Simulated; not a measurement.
Relaxation of [AlH3(CH3)]− (start shape: square planar, trans C/H, H/H). Method: PBE/def2-TZVPD, restricted as run.

Input:
```yaml
crystal:
  periodic: [false, false, false]
  atoms:
    - { symbol: Al, position_ang: [0.0, 0.9273, 0.0] }
    - { symbol: H, position_ang: [1.512, 0.9273, 0.0] }
    - { symbol: H, position_ang: [0.0, 2.4393, 0.0] }
    - { symbol: H, position_ang: [-1.512, 0.9273, 0.0] }
    - { symbol: C, position_ang: [0.0, -1.0324, 0.0] }
    - { symbol: H, position_ang: [0.0, -1.3963, 1.0275] }
    - { symbol: H, position_ang: [-0.8898, -1.3963, -0.5137] }
    - { symbol: H, position_ang: [0.8898, -1.3963, -0.5137] }
basis:
  gaussian: { orbitals: def2-TZVPD }
hamiltonian:
  xc: pbe
total_charge: -1
magnetization:
  spin_polarized: false
relax:
  f_tol: 0.004
  max_steps: 150
  escape_saddle: false
```

Output:

```
[...]
relax step   3: F+E_penalty+E_count = -7725.67836630 eV  Δ(F+E_penalty+E_count) = -3.352e-1 eV  max|allowed force component| = 7.480e-1 eV/Å  Δτ_max = 0.1999 Å  (35 SCF iters, accepted)
these checks for a lower state are left out or cut short: starts, cluster_reference, orbital_swaps, neighbouring_geometries, increment
integrals: 0.04 GiB planned
744 factors; their error is unknown
mean field: 0.37 GiB planned
mean field -7726.07823408 eV, -283.9281381785 hartree, gradient 3.0e-5 eV, S^2 0.000000; 0 other end points of the search recorded, 0 dependent functions left out
the calculation of the forces begins
reference -7726.07829207 eV, -283.9281403095 hartree; 13, 13 occupied and 121, 121 virtual orbitals, 744 factors
relax step   4: F+E_penalty+E_count = -7726.07823408 eV  Δ(F+E_penalty+E_count) = -3.999e-1 eV  max|allowed force component| = 6.655e-1 eV/Å  Δτ_max = 0.1996 Å  (30 SCF iters, accepted)
these checks for a lower state are left out or cut short: starts, cluster_reference, orbital_swaps, neighbouring_geometries, increment
integrals: 0.04 GiB planned
744 factors; their error is unknown
mean field: 0.37 GiB planned
mean field -7726.49562340 eV, -283.9434769532 hartree, gradient 1.7e-5 eV, S^2 0.000000; 0 other end points of the search recorded, 0 dependent functions left out
the calculation of the forces begins
reference -7726.49568226 eV, -283.9434791163 hartree; 13, 13 occupied and 121, 121 virtual orbitals, 744 factors
relax step   5: F+E_penalty+E_count = -7726.49562340 eV  Δ(F+E_penalty+E_count) = -4.174e-1 eV  max|allowed force component| = 6.287e-1 eV/Å  Δτ_max = 0.1978 Å  (28 SCF iters, accepted)
these checks for a lower state are left out or cut short: starts, cluster_reference, orbital_swaps, neighbouring_geometries, increment
integrals: 0.04 GiB planned
744 factors; their error is unknown
mean field: 0.37 GiB planned
mean field -7726.86436624 eV, -283.9570280026 hartree, gradient 7.0e-6 eV, S^2 0.000000; 0 other end points of the search recorded, 0 dependent functions left out
the calculation of the forces begins
reference -7726.86442523 eV, -283.9570301705 hartree; 13, 13 occupied and 121, 121 virtual orbitals, 744 factors
relax step   6: F+E_penalty+E_count = -7726.86436624 eV  Δ(F+E_penalty+E_count) = -3.687e-1 eV  max|allowed force component| = 4.989e-1 eV/Å  Δτ_max = 0.1928 Å  (30 SCF iters, accepted)
these checks for a lower state are left out or cut short: starts, cluster_reference, orbital_swaps, neighbouring_geometries, increment
integrals: 0.04 GiB planned
744 factors; their error is unknown
mean field: 0.37 GiB planned
mean field evaluation 64: about -7727.1355 eV, gradient 2.2e-5 eV
mean field -7727.13551181 eV, -283.9669924185 hartree, gradient 2.2e-5 eV, S^2 0.000000; 0 other end points of the search recorded, 0 dependent functions left out
the calculation of the forces begins
reference -7727.13557136 eV, -283.9669946068 hartree; 13, 13 occupied and 121, 121 virtual orbitals, 744 factors
relax step   7: F+E_penalty+E_count = -7727.13551181 eV  Δ(F+E_penalty+E_count) = -2.711e-1 eV  max|allowed force component| = 4.036e-1 eV/Å  Δτ_max = 0.1995 Å  (28 SCF iters, accepted)
these checks for a lower state are left out or cut short: starts, cluster_reference, orbital_swaps, neighbouring_geometries, increment
integrals: 0.04 GiB planned
744 factors; their error is unknown
mean field: 0.37 GiB planned
mean field -7727.33801179 eV, -283.9744341555 hartree, gradient 4.8e-6 eV, S^2 0.000000; 0 other end points of the search recorded, 0 dependent functions left out
the calculation of the forces begins
reference -7727.33807188 eV, -283.9744363636 hartree; 13, 13 occupied and 121, 121 virtual orbitals, 744 factors
relax step   8: F+E_penalty+E_count = -7727.33801179 eV  Δ(F+E_penalty+E_count) = -2.025e-1 eV  max|allowed force component| = 3.485e-1 eV/Å  Δτ_max = 0.2000 Å  (28 SCF iters, accepted)
these checks for a lower state are left out or cut short: starts, cluster_reference, orbital_swaps, neighbouring_geometries, increment
integrals: 0.04 GiB planned
744 factors; their error is unknown
mean field: 0.37 GiB planned
mean field -7727.43483739 eV, -283.9779924305 hartree, gradient 1.9e-5 eV, S^2 0.000000; 0 other end points of the search recorded, 0 dependent functions left out
the calculation of the forces begins
reference -7727.43489808 eV, -283.9779946610 hartree; 13, 13 occupied and 121, 121 virtual orbitals, 744 factors
relax step   9: F+E_penalty+E_count = -7727.43483739 eV  Δ(F+E_penalty+E_count) = -9.683e-2 eV  max|allowed force component| = 1.757e-1 eV/Å  Δτ_max = 0.2000 Å  (28 SCF iters, accepted)
these checks for a lower state are left out or cut short: starts, cluster_reference, orbital_swaps, neighbouring_geometries, increment
integrals: 0.04 GiB planned
744 factors; their error is unknown
mean field: 0.37 GiB planned
mean field -7727.47600089 eV, -283.9795051613 hartree, gradient 2.6e-5 eV, S^2 0.000000; 0 other end points of the search recorded, 0 dependent functions left out
the calculation of the forces begins
reference -7727.47606145 eV, -283.9795073868 hartree; 13, 13 occupied and 121, 121 virtual orbitals, 744 factors
relax step  10: F+E_penalty+E_count = -7727.47600089 eV  Δ(F+E_penalty+E_count) = -4.116e-2 eV  max|allowed force component| = 1.612e-1 eV/Å  Δτ_max = 0.1971 Å  (27 SCF iters, accepted)
these checks for a lower state are left out or cut short: starts, cluster_reference, orbital_swaps, neighbouring_geometries, increment
integrals: 0.04 GiB planned
744 factors; their error is unknown
mean field: 0.37 GiB planned
mean field evaluation 96: about -7727.4773 eV, gradient 1.2e-5 eV
mean field -7727.47725979 eV, -283.9795514252 hartree, gradient 1.2e-5 eV, S^2 0.000000; 0 other end points of the search recorded, 0 dependent functions left out
the calculation of the forces begins
reference -7727.47732037 eV, -283.9795536515 hartree; 13, 13 occupied and 121, 121 virtual orbitals, 744 factors
relax step  11: F+E_penalty+E_count = -7727.47725979 eV  Δ(F+E_penalty+E_count) = -1.259e-3 eV  max|allowed force component| = 4.358e-2 eV/Å  Δτ_max = 0.0224 Å  (29 SCF iters, accepted)
these checks for a lower state are left out or cut short: starts, cluster_reference, orbital_swaps, neighbouring_geometries, increment
integrals: 0.04 GiB planned
744 factors; their error is unknown
mean field: 0.37 GiB planned
mean field -7727.47735998 eV, -283.9795551071 hartree, gradient 1.2e-5 eV, S^2 0.000000; 0 other end points of the search recorded, 0 dependent functions left out
the calculation of the forces begins
reference -7727.47742055 eV, -283.9795573330 hartree; 13, 13 occupied and 121, 121 virtual orbitals, 744 factors
relax step  12: F+E_penalty+E_count = -7727.47735998 eV  Δ(F+E_penalty+E_count) = -1.002e-4 eV  max|allowed force component| = 1.498e-2 eV/Å  Δτ_max = 0.0071 Å  (30 SCF iters, accepted)
these checks for a lower state are left out or cut short: starts, cluster_reference, orbital_swaps, neighbouring_geometries, increment
integrals: 0.04 GiB planned
744 factors; their error is unknown
mean field: 0.37 GiB planned
mean field -7727.47741621 eV, -283.9795571733 hartree, gradient 1.2e-5 eV, S^2 0.000000; 0 other end points of the search recorded, 0 dependent functions left out
the calculation of the forces begins
reference -7727.47747678 eV, -283.9795593991 hartree; 13, 13 occupied and 121, 121 virtual orbitals, 744 factors
relax step  13: F+E_penalty+E_count = -7727.47741621 eV  Δ(F+E_penalty+E_count) = -5.622e-5 eV  max|allowed force component| = 3.851e-4 eV/Å  Δτ_max = 0.0030 Å  (31 SCF iters, accepted)
integrals: 0.04 GiB planned
744 factors; their error is unknown
mean field: 0.37 GiB planned
mean field evaluation 128: about -7727.4774 eV, gradient 5.9e-4 eV
mean field -7727.47741621 eV, -283.9795571733 hartree, gradient 2.7e-5 eV, S^2 0.000000; 1 other end points of the search recorded, 0 dependent functions left out
the calculation of the forces begins
reference -7727.47747677 eV, -283.9795593991 hartree; 13, 13 occupied and 121, 121 virtual orbitals, 744 factors
Total energy: -7727.47747677 eV, -283.9795593991 hartree
Atom 0 at     0.000000     0.943915     0.194039 Å, force     0.000000    -0.000006     0.000117 eV/Å
Atom 1 at     1.352868     1.334386     1.071660 Å, force     0.000120     0.000042     0.000120 eV/Å
Atom 2 at    -0.000000     1.806167    -1.223545 Å, force    -0.000000    -0.000214    -0.000017 eV/Å
Atom 3 at    -1.352868     1.334386     1.071660 Å, force    -0.000120     0.000042     0.000120 eV/Å
Atom 4 at     0.000000    -1.053005    -0.216367 Å, force     0.000000     0.000313    -0.000180 eV/Å
Atom 5 at     0.000000    -1.662069     0.706008 Å, force    -0.000000     0.000173     0.000385 eV/Å
Atom 6 at    -0.888697    -1.351940    -0.801677 Å, force    -0.000223    -0.000175    -0.000273 eV/Å
Atom 7 at     0.888697    -1.351940    -0.801677 Å, force     0.000223    -0.000175    -0.000273 eV/Å
Dipole moment:    -0.000000    -0.666613    -0.137008 e Å
```

Vibrations at the relaxed geometry, end of the output:

```
Total energy: -7727.47747386 eV, -283.9795592920 hartree
Atom 0 at     0.000000     0.943915     0.194039 Å, force     0.000000    -0.000031     0.000106 eV/Å
Atom 1 at     1.352868     1.334386     1.071660 Å, force     0.000124     0.000053     0.000119 eV/Å
Atom 2 at     0.000000     1.806167    -1.223545 Å, force     0.000000    -0.000194    -0.000022 eV/Å
Atom 3 at    -1.352868     1.334386     1.071660 Å, force    -0.000124     0.000053     0.000119 eV/Å
Atom 4 at     0.000000    -1.053005    -0.216367 Å, force     0.000000     0.000329    -0.000170 eV/Å
Atom 5 at     0.000000    -1.662070     0.706008 Å, force    -0.000000     0.000135     0.000384 eV/Å
Atom 6 at    -0.888697    -1.351940    -0.801677 Å, force    -0.000236    -0.000172    -0.000268 eV/Å
Atom 7 at     0.888697    -1.351940    -0.801677 Å, force     0.000236    -0.000172    -0.000268 eV/Å
Dipole moment:    -0.000000    -0.666614    -0.137012 e Å
Vibrations: 148.52 381.47 381.49 530.38 690.25 690.30 736.09 736.10 746.61 1114.58 1400.48 1400.56 1588.55 1588.64 1647.18 2913.24 2985.35 2985.36 cm⁻¹, zero-point energy 1.405061 eV
```

Outcome: the intended bonds are there, in a shape that is tetrahedral; minimum. Bonds are judged by distance (1.2 times the sum of covalent radii, 1.32 for bridging hydrogen, 1.5 where pieces are held stiffly; atoms across a flat four-ring of two O, N, S or halogen bridges, and doubly bridged s-block atoms, are not joined).
